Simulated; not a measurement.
Results of a calculation; reference values are marked as such.
Ca+, 19 electrons, occupied as [Ar] 4s1.

Code: a radial shooting solver on a logarithmic mesh with Libxc functionals. Model: non-relativistic Kohn-Sham, PBE, spin-unpolarised, spherical densities, point nucleus.

Energy parts (eV):
total: -18425.314
kinetic: 18407.294
electron-nucleus: -43494.104
Hartree: 7631.262
exchange-correlation: -969.766

Orbitals (lengths in bohr, moments of r in powers of bohr):
orbital,occ.,eigenvalue (eV),<r^2>,<r>
1s,2,-3934.964,0.008038,0.07737
2s,2,-417.6481,0.1592,0.3667
2p,6,-341.4393,0.1336,0.3286
3s,2,-53.5616,1.555,1.161
3p,6,-34.9079,1.895,1.268
3d,0,-8.4589,5.007,1.952
4s,1,-8.9313,14.83,3.616
4p,0,-5.9424,22.21,4.421

The highest occupied level is 4s at -8.931 eV. Summed over all electrons, <r^2> = 30.44 bohr^2, which gives a Langevin (diamagnetic) susceptibility term of -24.1 x 10^-6 cm^3/mol. The density falls to 0.001 e/bohr^3 at r = 4.31 bohr. Virial ratio -V/T = 2.00098. The electron density at the nucleus is 5326 e/bohr^3. For comparison, the ionisation energy in NIST's Atomic Spectra Database is 11.872 eV (measured). In exact Kohn-Sham theory the highest level is minus the ionisation energy, but local and semilocal functionals leave it too shallow, through self-interaction and a potential that decays too fast; potentials with the right tail come closer.

Beside tabulated values, note that spin-unpolarised runs miss the spin-polarisation part of the exchange energy of open shells.

The run behind this took 0.08 s of wall time on one thread (processor not recorded).
